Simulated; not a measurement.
Species: Cf27+. Configuration: [Xe] 4f14 5d3.

All-electron calculation, non-relativistic Kohn-Sham, LDA (Slater exchange, Perdew-Wang correlation), spin-unpolarised, spherical densities, point nucleus; relativity is left out, which matters for an element this heavy. Program: a radial shooting solver on a logarithmic mesh with Libxc functionals.

Energy parts (eV):
total: -803318.19
kinetic: 803142.82
electron-nucleus: -1853956.91
Hartree: 259527.93
exchange-correlation: -12032.02

Orbitals (lengths in bohr, moments of r in powers of bohr; <r^-3> diverges for s and p1/2; r(90%) holds 90 % of the orbital's charge):
| orbital | occ. | eigenvalue (eV) | <r> | <r^4> | <r^-3> | r(90%) |
|---|---|---|---|---|---|---|
| 1s | 2 | -115210.1 | 0.01543 | 2.544e-07 | - | 0.0274 |
| 2s | 2 | -20840.26 | 0.06441 | 0.00003936 | - | 0.0985 |
| 2p | 6 | -20234.29 | 0.05426 | 0.00002428 | 34270 | 0.0874 |
| 3s | 2 | -5888.296 | 0.1595 | 0.001236 | - | 0.232 |
| 3p | 6 | -5587.305 | 0.1509 | 0.001064 | 7883 | 0.224 |
| 3d | 10 | -5023.967 | 0.1304 | 0.0006683 | 1445 | 0.200 |
| 4s | 2 | -2038.163 | 0.3347 | 0.02224 | - | 0.475 |
| 4p | 6 | -1895.729 | 0.3326 | 0.02242 | 2132 | 0.477 |
| 4d | 10 | -1629.222 | 0.3254 | 0.02213 | 364.0 | 0.478 |
| 4f | 14 | -1258.307 | 0.3056 | 0.01958 | 98.20 | 0.466 |
| 5s | 2 | -930.1206 | 0.6371 | 0.2747 | - | 0.886 |
| 5p | 6 | -868.1912 | 0.6499 | 0.3018 | 658.2 | 0.908 |
| 5d | 3 | -755.7996 | 0.6764 | 0.3655 | 106.0 | 0.956 |

The highest occupied level is 5d at -755.80 eV. For comparison, the ionisation energy in NIST's Atomic Spectra Database is 778 eV (theoretical). In exact Kohn-Sham theory the highest level is minus the ionisation energy, but local and semilocal functionals leave it too shallow, through self-interaction and a potential that decays too fast; potentials with the right tail come closer. Summed over all electrons, <r^2> = 9.438 bohr^2, which gives a Langevin (diamagnetic) susceptibility term of -7.47 x 10^-6 cm^3/mol. The electron density at the nucleus is 6.801e+05 e/bohr^3.

Beside tabulated values, note that spin-unpolarised runs miss the spin-polarisation part of the exchange energy of open shells.

Cost: the calculation behind this took 0.11 s of wall time on one thread (processor not recorded).
